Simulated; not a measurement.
Reactions of CH$_{7}$BGeO, SMILES `B[CH](O)[GeH3]`.

Program: an electronic-structure code. Geometries: PBE0-D4/def2-TZVP. ΔE: electronic, gas phase. CCSD(T)/CBS adds triple-zeta CCSD(T) − MP2 to the extrapolated MP2 energy (def2 sets, frozen cores). This one scheme is used for every species, atoms too. Open shells (•) are unrestricted, without spin–orbit coupling. Spin–orbit coupling would lower the free atoms: a little for B, C, O; clearly for Ge. Bonds to Ge are less sure, by a few kJ/mol each and by 10 to 20 or more in all where they break to atoms, as the def2 sets lack core-valence functions. Scalar relativity is left out up to krypton. One conformer a species, not always the lowest. Close contacts that the SMILES don't draw, and that count in the energies: O···B 1.65 Å in `BC(O)OC`; O···B 1.68 Å in `BCO`.

(1) Order these by ΔE at CCSD(T)/CBS, lowest first. (Best estimate.)
A. `B[CH](O)[GeH3]` → B• + C• + Ge• + 7 H• + O•
B. `B[CH](O)[GeH3]` + `C#CCS` → `BCS` + `C#C[CH](O)[GeH3]`
C. `B[CH](O)[GeH3]` + `COC(C)C` → `C[CH](C)[GeH3]` + `BC(O)OC`
D. `B[CH](O)[GeH3]` + `C#C` → `C#C[CH](O)[GeH3]` + BH₃
E. `B[CH](O)[GeH3]` + `NC(=O)S` → `BNC(=O)S` + `O[CH2][GeH3]`
F. `B[CH](O)[GeH3]` + `CCN` → `BNCC` + `O[CH2][GeH3]`
G. `B[CH](O)[GeH3]` + `C[SiH](O)F` → `BO[SiH](C)F` + `O[CH2][GeH3]`
H. `B[CH](O)[GeH3]` + `OC(O)F` → `OC(F)[O][GeH3]` + `BCO`

Largest T1 diagnostic: 0.016, for `BNC(=O)S`.

Results:

(1) F (-133.9 kJ/mol), G (-112.6 kJ/mol), E (-103.5 kJ/mol), H (-36.2 kJ/mol), C (-5.0 kJ/mol), B (+10.2 kJ/mol), D (+45.7 kJ/mol), A (+3620.4 kJ/mol).

Wall-clock times of runs on species here (4 to 15 atoms): PBE0-D4/def2-TZVP relaxation (19 runs), 2 to 80 s each; PBE0-D4/def2-TZVP vibrational analysis (16 runs), 3.5 s to 12 min each. They ran on 2 to 4 threads of various AMD EPYC, Arm Neoverse and Intel Xeon processors (where recorded). Some hosts were shared with other jobs. The program was a development build.
